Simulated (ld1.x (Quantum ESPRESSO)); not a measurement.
**Building the TM potential for Sc (PBE, scalar-relativistic).**

ld1.x (Quantum ESPRESSO) 7.5 was run on this input:

```
&input
   title='Sc', zed=21., rel=1, dft='PBE', iswitch=3,
   config='[Ar] 3d2 4s1 4p0',
   nld=3, rlderiv=3.05, eminld=-6.0, emaxld=5.0, deld=0.02
 /
 &inputp
   pseudotype=2, tm=.true., lloc=0,
   nlcc=.false.,
   file_pseudopw='Sc.UPF', file_wfcaegen='ae.wfc', file_wfcncgen='nc.wfc', file_beta='beta', file_chi='chi'
 /
3
3P  2  1   6.00   0.00  1.00  1.00  0.0
3D  3  2   2.00   0.00  2.80  2.80  0.0
3S  1  0   2.00   0.00  1.60  1.60  0.0
 &test
   configts(1)='3s2 3p6 3d2 4s1 4p0'
 /
```

Command:

```bash
ld1.x < Sc.in > Sc.out
```

The program printed (shortened: banner, matrices, multipoles, cross overlaps and the repeated all-electron block are left out):

```
Program LD1 v.7.5
     --------------------------- All-electron run ----------------------------

     Sc
     scalar relativistic calculation

     atomic number is 21.00
     dft =PBE   lsd =0 sic =0 latt =0  beta=0.20 tr2=1.0E-14
     Exchange-correlation= PBE
                           (   1   4   3   4   0   0   0)
     mesh =1173 r(mesh) = 100.03074 a.u. xmin = -7.00 dx = 0.01250
     1 Ry =  13.60569312 eV, c = 137.03599908

     n l     nl                  e(Ry)          e(Ha)          e(eV)
     1 0     1S 1( 2.00)      -322.9927      -161.4963     -4394.5393
     2 0     2S 1( 2.00)       -34.6207       -17.3103      -471.0380
     2 1     2P 1( 6.00)       -28.2985       -14.1493      -385.0208
     3 0     3S 1( 2.00)        -3.8325        -1.9162       -52.1437
     3 1     3P 1( 6.00)        -2.2701        -1.1351       -30.8867
     3 2     3D 1( 2.00)        -0.1003        -0.0502        -1.3650
     4 0     4S 1( 1.00)        -0.2615        -0.1308        -3.5582
     4 1     4P 1( 0.00)        -0.0869        -0.0435        -1.1828

     final scf error:  1.5E-15 reached in  27 iterations

     Etot =   -1527.992327 Ry,    -763.996163 Ha,  -20789.394689 eV

     Ekin =    1539.576634 Ry,     769.788317 Ha,   20947.007223 eV
     Encl =   -3633.802562 Ry,   -1816.901281 Ha,  -49440.402530 eV
     Eh   =     644.202482 Ry,     322.101241 Ha,    8764.821283 eV
     Exc  =     -77.968881 Ry,     -38.984440 Ha,   -1060.820666 eV

     normalization and overlap integrals

     s(1S/1S) =  1.000000  <r> =   0.0730  <r2> =    0.0072  r(max) =   0.0476
     s(2S/2S) =  1.000000  <r> =   0.3434  <r2> =    0.1396  r(max) =   0.2845
     s(2P/2P) =  1.000000  <r> =   0.3076  <r2> =    0.1169  r(max) =   0.2329
     s(3S/3S) =  1.000000  <r> =   1.0819  <r2> =    1.3524  r(max) =   0.9328
     s(3P/3P) =  1.000000  <r> =   1.1829  <r2> =    1.6549  r(max) =   0.9685
     s(3D/3D) =  1.000001  <r> =   2.3812  <r2> =    8.4651  r(max) =   1.1537
     s(4S/4S) =  1.000000  <r> =   3.9576  <r2> =   18.1291  r(max) =   3.2559
     s(4P/4P) =  1.000000  <r> =   5.6393  <r2> =   37.5443  r(max) =   4.3950

     ------------------------ End of All-electron run ------------------------

     --------------------- Generating NC pseudopotential ---------------------

      Generating local pot.: lloc=0, matching radius rcloc =   1.6000

      Wfc   3P  rcut= 1.005  Using Troullier-Martins method

      Wfc   3D  rcut= 2.802  Using Troullier-Martins method

     ------------------- End of pseudopotential generation -------------------

     Computing logarithmic derivative in   3.03966
     Computing logarithmic derivative in   3.03966
     Computing the partial wave expansion
       no projector for channel:   0
     R is outside the sphere for l=    1 j= 0.00
     R is outside the sphere for l=    2 j= 0.00

     ---------------------- Testing the pseudopotential ----------------------

     Sc
     scalar relativistic calculation

     atomic number is 21.00   valence charge is 11.00
     dft =PBE   lsd =0 sic =0 latt =0  beta=0.20 tr2=1.0E-14
     mesh =1173 r(mesh) = 100.03074 xmin = -7.00 dx = 0.01250

     n l     nl             e AE (Ry)        e PS (Ry)    De AE-PS (Ry)
     1 0     3S   1( 2.00)       -3.83249       -3.83249        0.00000
     2 1     3P   1( 6.00)       -2.27013       -2.27016        0.00003
     3 2     3D   1( 2.00)       -0.10033       -0.10033        0.00000
     2 0     4S   1( 1.00)       -0.26152       -0.28323        0.02171  !
     3 1     4P   1( 0.00)       -0.08693       -0.08933        0.00240

     eps = 7.8E-15  iter = 23

     Etot =   -1527.992327 Ry,    -763.996163 Ha,  -20789.394689 eV
     Etotps =   -92.587080 Ry,     -46.293540 Ha,   -1259.711398 eV

     Ekin =      34.718988 Ry,      17.359494 Ha,     472.375892 eV
     Encl =    -182.168145 Ry,     -91.084072 Ha,   -2478.523871 eV
     Ehrt =      74.385129 Ry,      37.192565 Ha,    1012.061244 eV
     Ecxc =     -11.961674 Ry,      -5.980837 Ha,    -162.746861 eV
     Epseu=      -7.561379 Ry,      -3.780689 Ha,    -102.877801 eV

     ---------------------- End of pseudopotential test ----------------------
```

Generation and configuration tests took about 2.6 s on one core of a shared server CPU.

Transferability test of the new file with ld1.x, input:

```
&input
   title='Sc', zed=21., rel=1, dft='PBE', iswitch=2,
   config='[Ar] 3d2 4s1 4p0'
 /
 &test
   file_pseudo='Sc.UPF', nconf=8,
   configts(1)='3s2 3p6 3d2 4s1 4p0',
   configts(2)='3s2 3p6 3d1 4s2 4p0',
   configts(3)='3s2 3p6 3d1 4s1 4p0',
   configts(4)='3s2 3p6 3d1 4s0 4p0',
   configts(5)='3s2 3p6 3d1 4s0 4p2',
   configts(6)='3s2 3p6 3d1.5 4s1.5 4p0',
   configts(7)='3s2 3p6 3d0 4s0 4p0',
   configts(8)='3s2 3p6 3d1 4s1.5 4p0'
 /
```

```bash
ld1.x < Sc.test.in > Sc.test.out
```

Pseudopotential blocks of its output, shortened (energy terms left out; the distinct warnings before each block abridged to one line each):

```
     ---------------------- Testing the pseudopotential ----------------------

     n l     nl             e AE (Ry)        e PS (Ry)    De AE-PS (Ry)
     1 0     3S   1( 2.00)       -3.83249       -3.83249        0.00000
     2 1     3P   1( 6.00)       -2.27013       -2.27016        0.00003
     3 2     3D   1( 2.00)       -0.10033       -0.10033        0.00000
     2 0     4S   1( 1.00)       -0.26152       -0.28323        0.02171  !
     3 1     4P   1( 0.00)       -0.08693       -0.08933        0.00240

     eps = 7.8E-15  iter = 23

     Etot =   -1527.992327 Ry,    -763.996163 Ha,  -20789.394689 eV
     Etotps =   -92.587080 Ry,     -46.293540 Ha,   -1259.711398 eV

     ---------------------- End of pseudopotential test ----------------------

          ---------------------- Testing the pseudopotential ----------------------

     n l     nl             e AE (Ry)        e PS (Ry)    De AE-PS (Ry)
     1 0     3S   1( 2.00)       -4.04529       -4.00381       -0.04147  !
     2 1     3P   1( 6.00)       -2.47136       -2.43506       -0.03630  !
     3 2     3D   1( 1.00)       -0.23765       -0.20891       -0.02873  !
     2 0     4S   1( 2.00)       -0.30744       -0.32769        0.02026  !
     3 1     4P   1( 0.00)       -0.10784       -0.10672       -0.00112

     eps = 5.8E-15  iter = 25

     Etot =   -1528.114898 Ry,    -764.057449 Ha,  -20791.062354 eV
     Etotps =   -92.741994 Ry,     -46.370997 Ha,   -1261.819113 eV
     dEtot_ae =      -0.122571 Ry
     dEtot_ps =      -0.154914 Ry,   Delta E=       0.032343 Ry

     ---------------------- End of pseudopotential test ----------------------

          ---------------------- Testing the pseudopotential ----------------------

     n l     nl             e AE (Ry)        e PS (Ry)    De AE-PS (Ry)
     1 0     3S   1( 2.00)       -4.55962       -4.54096       -0.01866  !
     2 1     3P   1( 6.00)       -2.98553       -2.97053       -0.01501  !
     3 2     3D   1( 1.00)       -0.73259       -0.71779       -0.01479  !
     2 0     4S   1( 1.00)       -0.71496       -0.75265        0.03770  !
     3 1     4P   1( 0.00)       -0.46454       -0.47131        0.00677  !

     eps = 7.8E-15  iter = 20

     Etot =   -1527.608007 Ry,    -763.804003 Ha,  -20784.165754 eV
     Etotps =   -92.206890 Ry,     -46.103445 Ha,   -1254.538644 eV
     dEtot_ae =       0.384320 Ry
     dEtot_ps =       0.380190 Ry,   Delta E=       0.004129 Ry

     ---------------------- End of pseudopotential test ----------------------

          ---------------------- Testing the pseudopotential ----------------------

     n l     nl             e AE (Ry)        e PS (Ry)    De AE-PS (Ry)
     1 0     3S   1( 2.00)       -5.17445       -5.19434        0.01989  !
     2 1     3P   1( 6.00)       -3.59787       -3.61891        0.02103  !
     3 2     3D   1( 1.00)       -1.31651       -1.32623        0.00972  !
     2 0     4S   1( 0.00)       -1.16788       -1.23662        0.06874  !
     3 1     4P   1( 0.00)       -0.86361       -0.88951        0.02590  !

     eps = 8.5E-15  iter = 19

     Etot =   -1526.669560 Ry,    -763.334780 Ha,  -20771.397535 eV
     Etotps =   -91.216760 Ry,     -45.608380 Ha,   -1241.067245 eV
     dEtot_ae =       1.322766 Ry
     dEtot_ps =       1.370320 Ry,   Delta E=      -0.047553 Ry

     ---------------------- End of pseudopotential test ----------------------

          ---------------------- Testing the pseudopotential ----------------------

     n l     nl             e AE (Ry)        e PS (Ry)    De AE-PS (Ry)
     1 0     3S   1( 2.00)       -4.22795       -4.22267       -0.00528  !
     2 1     3P   1( 6.00)       -2.65288       -2.65058       -0.00229
     3 2     3D   1( 1.00)       -0.39726       -0.38976       -0.00750  !
     2 0     4S   1( 0.00)       -0.40093       -0.43711        0.03619  !
     3 1     4P   1( 2.00)       -0.18429       -0.19175        0.00746  !

     eps = 4.7E-15  iter = 22

     Etot =   -1527.697869 Ry,    -763.848934 Ha,  -20785.388386 eV
     Etotps =   -92.274875 Ry,     -46.137438 Ha,   -1255.463638 eV
     dEtot_ae =       0.294458 Ry
     dEtot_ps =       0.312205 Ry,   Delta E=      -0.017747 Ry

     ---------------------- End of pseudopotential test ----------------------

          ---------------------- Testing the pseudopotential ----------------------

     n l     nl             e AE (Ry)        e PS (Ry)    De AE-PS (Ry)
     1 0     3S   1( 2.00)       -3.91887       -3.90445       -0.01443  !
     2 1     3P   1( 6.00)       -2.35170       -2.33936       -0.01235  !
     3 2     3D   1( 1.50)       -0.15306       -0.14391       -0.00914  !
     2 0     4S   1( 1.50)       -0.27934       -0.30090        0.02156  !
     3 1     4P   1( 0.00)       -0.09405       -0.09519        0.00114

     eps = 7.3E-15  iter = 26

     Etot =   -1528.064949 Ry,    -764.032474 Ha,  -20790.382761 eV
     Etotps =   -92.672545 Ry,     -46.336273 Ha,   -1260.874214 eV
     dEtot_ae =      -0.072622 Ry
     dEtot_ps =      -0.085465 Ry,   Delta E=       0.012843 Ry

     ---------------------- End of pseudopotential test ----------------------

          Warning: n=3, l=2 expected 0 nodes, found 1
     ---------------------- Testing the pseudopotential ----------------------

     n l     nl             e AE (Ry)        e PS (Ry)    De AE-PS (Ry)
     1 0     3S   1( 2.00)       -6.35247       -6.30475       -0.04772  !
     2 1     3P   1( 6.00)       -4.74819       -4.70882       -0.03938  !
     3 2     3D   1( 0.00)       -2.37412       -2.30407       -0.07005  !
     2 0     4S   1( 0.00)       -1.83203       -1.93272        0.10070  !
     3 1     4P   1( 0.00)       -1.44936       -1.48554        0.03618  !

     eps = 4.0E-15  iter = 19

     Etot =   -1524.841626 Ry,    -762.420813 Ha,  -20746.527221 eV
     Etotps =   -89.412154 Ry,     -44.706077 Ha,   -1216.514327 eV
     dEtot_ae =       3.150701 Ry
     dEtot_ps =       3.174926 Ry,   Delta E=      -0.024225 Ry

     ---------------------- End of pseudopotential test ----------------------

          ---------------------- Testing the pseudopotential ----------------------

     n l     nl             e AE (Ry)        e PS (Ry)    De AE-PS (Ry)
     1 0     3S   1( 2.00)       -4.28876       -4.25696       -0.03180  !
     2 1     3P   1( 6.00)       -2.71495       -2.68770       -0.02725  !
     3 2     3D   1( 1.00)       -0.47295       -0.45008       -0.02287  !
     2 0     4S   1( 1.50)       -0.50481       -0.53260        0.02779  !
     3 1     4P   1( 0.00)       -0.27901       -0.28094        0.00193

     eps = 8.3E-15  iter = 23

     Etot =   -1527.912469 Ry,    -763.956235 Ha,  -20788.308178 eV
     Etotps =   -92.527621 Ry,     -46.263810 Ha,   -1258.902412 eV
     dEtot_ae =       0.079857 Ry
     dEtot_ps =       0.059459 Ry,   Delta E=       0.020398 Ry

     ---------------------- End of pseudopotential test ----------------------
```
